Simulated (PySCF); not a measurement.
**Working out the ionisation energy of Ne+**

Ne+ [He] 2s2 2p5 (2P) → Ne(2+) [He] 2s2 2p4 (3P). Computed with PySCF 2.14 in x2c-TZVPPall with one added diffuse shell each of s, p, d type (6s4p3d1f, 40 functions), with scalar relativity by spin-free X2C-1e. Frozen: nothing. Energies in hartree (1 hartree = 27.21139 eV):

```json
{"part": "UHF", "Ne+ (lower)": "-127.956910", "Ne(2+) (upper)": "-126.513784"}
{"part": "CCSD correlation", "Ne+ (lower)": "-0.225990", "Ne(2+) (upper)": "-0.174627"}
{"part": "(T)", "Ne+ (lower)": "-0.002416", "Ne(2+) (upper)": "-0.001472"}
```

Q: What does Hartree-Fock give?

A: (-126.513784) − (-127.956910) = 1.443126 hartree = 39.269 eV.

Q: What do CCSD and CCSD(T) give?

A: The CCSD correlation energies differ by 0.051363 hartree = 1.398 eV and the triples by 0.000944 hartree = 0.026 eV, so CCSD gives 40.667 eV and CCSD(T) 40.693 eV.

A first-order spin-orbit estimate adds -0.005 eV to CCSD(T) (valence and next inner shell), giving 40.688 eV against 40.963 eV (measured; NIST Atomic Spectra Database, ionization energies).

What remains against the reference includes basis incompleteness and higher excitations.

Of two of the runs behind this (PySCF), the shorter took 1.3 s of wall time and the longer 1.5 s, on one thread of Arm Neoverse V1. The hosts were shared with other jobs, which can slow a run. Work shared with other runs, such as the integrals, isn't counted.
